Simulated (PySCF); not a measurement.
## Nuclear quadrupole coupling in `O[Si@@H](Cc1ccco1)[SiH2]S`

Compound: C₅H₁₀O₂SSi₂.
Atom-mapped SMILES: `[OH:1][Si@@H:2]([CH2:3][c:4]1[cH:5][cH:6][cH:7][o:8]1)[SiH2:9][SH:10]` (hydrogens: H11 on O1; H12 on Si2; H13, H14 on C3; H15 on C5; H16 on C6; H17 on C7; H18, H19 on Si9; H20 on S10)

Cartesian coordinates in Å at the GFN2-xTB level; atoms count from 1:
```xyz
20
C5H10O2SSi2 angstrom
O      2.615   -2.056   -0.731
Si     1.533   -0.838   -0.765
C     -0.228   -1.531   -0.444
C     -1.198   -0.421   -0.314
C     -2.446   -0.219   -0.822
C     -2.864    1.059   -0.368
C     -1.840    1.543    0.379
O     -0.822    0.657    0.416
Si     2.260    0.427    1.017
S      2.156    2.548    0.628
H      2.569   -2.812   -1.311
H      1.482   -0.236   -2.108
H     -0.567   -2.202   -1.232
H     -0.212   -2.112    0.483
H     -3.004   -0.894   -1.438
H     -3.797    1.540   -0.573
H     -1.712    2.460    0.919
H      1.503    0.220    2.257
H      3.679    0.302    1.342
H      0.888    2.577    0.255
```

Field gradients from the PBE0/pcSseg-1 density (PySCF, non-relativistic), principal values in atomic units, ordered |Vxx| ≤ |Vyy| ≤ |Vzz|:

```json
{"atom": "O1", "Vxx": "-0.4488", "Vyy": "-1.0986", "Vzz": "1.5474"}
{"atom": "O8", "Vxx": "-0.6184", "Vyy": "-0.7863", "Vzz": "1.4047"}
{"atom": "S10", "Vxx": "0.3216", "Vyy": "1.8338", "Vzz": "-2.1553"}
```

Q: Find the asymmetry η = (Vxx − Vyy)/Vzz and the couplings χ = eQV/h (234.96 MHz × Q in barn × V in au), with Q(17O) = −0.0256 b, Q(33S) = −0.0678 b.

A: 
| atom | environment | nucleus | η | χzz (MHz) | χxx (MHz) | χyy (MHz) |
| --- | --- | --- | --- | --- | --- | --- |
| O1 | silanol oxygen | 17O | 0.42 | -9.31 | 2.70 | 6.61 |
| O8 | furan-type oxygen | 17O | 0.12 | -8.45 | 3.72 | 4.73 |
| S10 | sulfur bonded to Si and H | 33S | 0.70 | 34.34 | -5.12 | -29.21 |

Q: What is Vzz at O1 in SI units (1 au = 9.71736 × 10²¹ V/m²)?

A: 1.5474 au = 15.037 × 10²¹ V/m².

Q: What couplings would deuterons (Q(2H) = 0.00286 b) have in place of the hydrogens, at this geometry?

A: 
```json
{"atom": "H11", "bonded to": "O1", "bond length (Å)": "0.954", "Vzz (au)": "0.5115", "η": "0.05", "χzz (kHz)": "344"}
{"atom": "H12", "bonded to": "Si2", "bond length (Å)": "1.473", "Vzz (au)": "0.1531", "η": "0.03", "χzz (kHz)": "103"}
{"atom": "H13", "bonded to": "C3", "bond length (Å)": "1.090", "Vzz (au)": "0.3142", "η": "0.05", "χzz (kHz)": "211"}
{"atom": "H14", "bonded to": "C3", "bond length (Å)": "1.094", "Vzz (au)": "0.3060", "η": "0.04", "χzz (kHz)": "206"}
{"atom": "H15", "bonded to": "C5", "bond length (Å)": "1.071", "Vzz (au)": "0.3507", "η": "0.07", "χzz (kHz)": "236"}
{"atom": "H16", "bonded to": "C6", "bond length (Å)": "1.071", "Vzz (au)": "0.3501", "η": "0.06", "χzz (kHz)": "235"}
{"atom": "H17", "bonded to": "C7", "bond length (Å)": "1.072", "Vzz (au)": "0.3414", "η": "0.12", "χzz (kHz)": "229"}
{"atom": "H18", "bonded to": "Si9", "bond length (Å)": "1.468", "Vzz (au)": "0.1604", "η": "0.02", "χzz (kHz)": "108"}
{"atom": "H19", "bonded to": "Si9", "bond length (Å)": "1.462", "Vzz (au)": "0.1644", "η": "0.03", "χzz (kHz)": "110"}
{"atom": "H20", "bonded to": "S10", "bond length (Å)": "1.322", "Vzz (au)": "0.2631", "η": "0.11", "χzz (kHz)": "177"}
```

Geometry: GFN2-xTB, one conformer, isolated molecule. GFN2-xTB bond lengths can be off by several hundredths of an ångström, more for odd bonds, and the gradients follow them. With a basis this small, the couplings can be 20 % off.

Time and hardware: the PBE0/pcSseg-1 NMR shielding run behind this (20 atoms in its input) took 1.8 min of wall time on one thread of Arm Neoverse N1, with a peak memory of 1.1 GiB. The host was shared with other jobs, which can slow a run.
